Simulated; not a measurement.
Results of a calculation; reference values are marked as such.
Species: Au3+. Configuration: [Xe] 4f14 5d(up 4.5, down 3.5) (fractional occupations, a model configuration).

Level of theory: scalar-relativistic Kohn-Sham, PBE, spin-polarised, spherical densities, point nucleus (a radial shooting solver on a logarithmic mesh with Libxc functionals).

Energy parts (eV):
part                       energy
total                  -517275.05
kinetic                 578939.32
electron-nucleus      -1284564.40
Hartree                 198176.41
exchange-correlation     -9826.37

Orbitals (lengths in bohr, moments of r in powers of bohr; <r^-3> diverges for s and p1/2; r(90%) holds 90 % of the orbital's charge):
1s up: occ. 1; eigenvalue (eV) -80825.35; r(90%) 0.0308
1s down: occ. 1; eigenvalue (eV) -80825.35; r(90%) 0.0308
2s up: occ. 1; eigenvalue (eV) -14290.74; r(90%) 0.110
2s down: occ. 1; eigenvalue (eV) -14290.66; r(90%) 0.110
2p up: occ. 3; eigenvalue (eV) -12357.23; <r^-3> 25490; r(90%) 0.105
2p down: occ. 3; eigenvalue (eV) -12357.17; <r^-3> 25490; r(90%) 0.105
3s up: occ. 1; eigenvalue (eV) -3400.982; r(90%) 0.270
3s down: occ. 1; eigenvalue (eV) -3400.952; r(90%) 0.270
3p up: occ. 3; eigenvalue (eV) -2840.289; <r^-3> 5831; r(90%) 0.277
3p down: occ. 3; eigenvalue (eV) -2840.255; <r^-3> 5831; r(90%) 0.277
3d up: occ. 5; eigenvalue (eV) -2242.031; <r^-3> 724.0; r(90%) 0.260
3d down: occ. 5; eigenvalue (eV) -2241.972; <r^-3> 724.0; r(90%) 0.260
4s up: occ. 1; eigenvalue (eV) -766.8976; r(90%) 0.583
4s down: occ. 1; eigenvalue (eV) -766.8199; r(90%) 0.583
4p up: occ. 3; eigenvalue (eV) -583.0798; <r^-3> 1403; r(90%) 0.629
4p down: occ. 3; eigenvalue (eV) -583.0079; <r^-3> 1403; r(90%) 0.629
4d up: occ. 5; eigenvalue (eV) -362.5707; <r^-3> 152.3; r(90%) 0.684
4d down: occ. 5; eigenvalue (eV) -362.4874; <r^-3> 152.3; r(90%) 0.684
4f up: occ. 7; eigenvalue (eV) -117.7851; <r^-3> 29.39; r(90%) 0.801
4f down: occ. 7; eigenvalue (eV) -117.6657; <r^-3> 29.41; r(90%) 0.800
5s up: occ. 1; eigenvalue (eV) -144.9105; r(90%) 1.32
5s down: occ. 1; eigenvalue (eV) -144.3749; r(90%) 1.32
5p up: occ. 3; eigenvalue (eV) -95.9960; <r^-3> 239.9; r(90%) 1.54
5p down: occ. 3; eigenvalue (eV) -95.3364; <r^-3> 241.0; r(90%) 1.54
5d up: occ. 4.5; eigenvalue (eV) -40.9791; <r^-3> 15.74; r(90%) 2.16
5d down: occ. 3.5; eigenvalue (eV) -40.2478; <r^-3> 15.74; r(90%) 2.17

The highest occupied level is 5d down at -40.248 eV. Summed over all electrons, <r^2> = 37.56 bohr^2, which gives a Langevin (diamagnetic) susceptibility term of -29.7 x 10^-6 cm^3/mol. Spin moment in Bohr magnetons: 1.

The calculation behind this needed 0.4 s on one thread (processor not recorded).
